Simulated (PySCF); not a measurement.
C2H7ClSi, SMILES C[SiH](C)Cl. Atoms are numbered in the order given.

```xyz
11

Si     0.3823     0.4189     0.0000
C      1.1741    -0.2664     1.5533
C      1.1741    -0.2664    -1.5533
Cl    -1.6420    -0.1247     0.0000
H      0.4283     1.9078     0.0000
H      2.2384     0.0190     1.6004
H      0.6736     0.1188     2.4552
H      1.1101    -1.3660     1.5684
H      0.6736     0.1188    -2.4552
H      2.2384     0.0190    -1.6004
H      1.1101    -1.3660    -1.5684
```

Geometry optimised at B3LYP-D3(BJ)/def2-SVP.

Two levels are set side by side: PBE/pcSseg-1 (PySCF) and B3LYP/pcSseg-1 (PySCF). GIAO shifts against HCl (³⁵Cl), TMS (²⁹Si), TMS (¹H), TMS (¹³C) at the same level; non-relativistic, no solvent, atoms listed together averaged. Without spin–orbit terms, shifts of atoms bonded to Cl or Br come out too high at both levels. Differences are taken from unrounded values.

```json
[
 {"quantity": "δ(²⁹Si) of Si1 (ppm)", "B3LYP": "22.2"},
 {"quantity": "δ(¹³C) of C2, C3 (ppm)", "B3LYP": "5.3"},
 {"quantity": "δ(³⁵Cl) of Cl4 (ppm)", "B3LYP": "-7.1"},
 {"quantity": "δ(¹H) of H5 (ppm)", "B3LYP": "5.36"}
]
```

Task: What does PBE give, and how far is it from B3LYP? (An estimate is asked for; the answer gives what the named calculation found.)

Result: 
```tsv
quantity	PBE	PBE minus B3LYP
δ(²⁹Si) of Si1 (ppm)	24.7	2.5
δ(¹³C) of C2, C3 (ppm)	5.3	0.0
δ(³⁵Cl) of Cl4 (ppm)	8.5	15.6
δ(¹H) of H5 (ppm)	5.65	0.29
```

Rough cost on one machine, each run with all the roots and properties that it gave: B3LYP against PBE within a factor of 2.
